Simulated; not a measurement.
Values are calculated unless marked as measured or tabulated.
All-electron atom: the argon ion Ar+ in [He] 2s1 2p6 3s2 3p6 (not the ground configuration).

Level of theory: scalar-relativistic Kohn-Sham, LDA (Slater exchange, Perdew-Wang correlation), spin-polarised, spherical densities, finite nucleus; open shells are filled with parallel spins first; Fermi nuclear charge, rms radius 3.4274 fm (a radial shooting solver on a logarithmic mesh with Libxc functionals).

Energy parts (eV):
| part | energy |
|---|---|
| total | -14049.766 |
| kinetic | 14112.779 |
| electron-nucleus | -33209.051 |
| Hartree | 5807.897 |
| exchange-correlation | -761.391 |

Orbitals (lengths in bohr, moments of r in powers of bohr; <r^-3> diverges for s and p1/2; r(90%) holds 90 % of the orbital's charge):
\begin{tabular}{lrrrrr}
orbital & occ. & eigenvalue (eV) & <r^2> & r(90%) & <r^-3> \\ \hline
1s up & 1 & -3161.512 & 0.009920 & 0.153 & - \\
1s down & 1 & -3158.530 & 0.009923 & 0.153 & - \\
2s up & 1 & -334.2626 & 0.1974 & 0.636 & - \\
2s down & 0 & -329.8264 & 0.1986 & 0.638 & - \\
2p up & 3 & -269.7066 & 0.1678 & 0.607 & 131.8 \\
2p down & 3 & -265.6053 & 0.1687 & 0.610 & 131.8 \\
3s up & 1 & -39.8503 & 1.977 & 1.97 & - \\
3s down & 1 & -39.4369 & 2.000 & 1.98 & - \\
3p up & 3 & -24.7691 & 2.499 & 2.26 & 13.57 \\
3p down & 3 & -24.4784 & 2.535 & 2.28 & 13.39 \\
\end{tabular}

The highest occupied level is 3p down at -24.478 eV. The configuration is held as typed, so some empty levels lie below it. Spin moment in Bohr magnetons: 1.

The calculation behind this took 0.09 s on one thread (processor not recorded).
